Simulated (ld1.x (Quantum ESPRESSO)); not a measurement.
Md: excitation energies, all-electron against PAW

```json
{
  "Element": "mendelevium",
  "Generator": "ld1.x (Quantum ESPRESSO) 7.5",
  "Type": "PAW",
  "Functional": "LDA (PZ)",
  "Relativity": "scalar-relativistic",
  "Frozen core": "[Xe] 4f14 5d10",
  "Valence charge": "23",
  "Reference configuration": "5f12.5 6s2 6p6 6d0.5 7s2 7p0",
  "Partial waves": "6s (bound): rcut 1.65, rcutus 2.00 bohr; 7s (bound): rcut 1.65, rcutus 2.00 bohr; 6p (bound): rcut 2.80, rcutus 3.15 bohr; 7p (bound, empty): rcut 2.80, rcutus 3.15 bohr; 6d (bound): rcut 3.05, rcutus 4.25 bohr; 6d channel at 1.25 Ry: rcut 3.05, rcutus 4.25 bohr; 5f (bound): rcut 0.85, rcutus 1.05 bohr; 5f channel at 3.3 Ry: rcut 0.85, rcutus 1.05 bohr",
  "Local potential": "all-electron potential smoothed inside 1.30 bohr (lloc = -2)",
  "Core correction": "Bessel-smoothed model core inside 1.00 bohr",
  "Augmentation charge": "PSQ, inside the norm-conserving radii"
}
```

Energies are relative to the spin-unpolarised reference configuration 5f12.5 6s2 6p6 6d0.5 7s2 7p0; without spin polarisation the order of configurations can differ from experiment. Not all tests gave a result: test run stopped at test 7 of 9 (negative rho).

Its overlap operator is not positive definite in a basis up to 400 Ry (lowest eigenvalue s -0.06, p -0.66), so the file is unfit for use: the generalised eigenproblem breaks down once the basis is large enough, and its test numbers describe a broken file.

```tsv
valence configuration	charge	ΔE all-electron (eV)	error AE − PS (meV)
5f13 6s2 6p6 6d0 7s2 7p0	0	-3.016	-232
5f13 6s2 6p6 6d0 7s1 7p0	+1	4.073	-244
5f13 6s2 6p6 6d0 7s0 7p0	+2	17.125	-257
5f12 6s2 6p6 6d1 7s1 7p0	+1	11.948	-188
5f13 6s2 6p6 6d1 7s0 7p0	+1	7.708	-327
5f13 6s2 6p5 6d0 7s2 7p0	+1	27.711	-122
```

The ghost test of this file was not conclusive.

Run time: the run behind this took 3.8 s of wall time on one thread (processor not recorded).
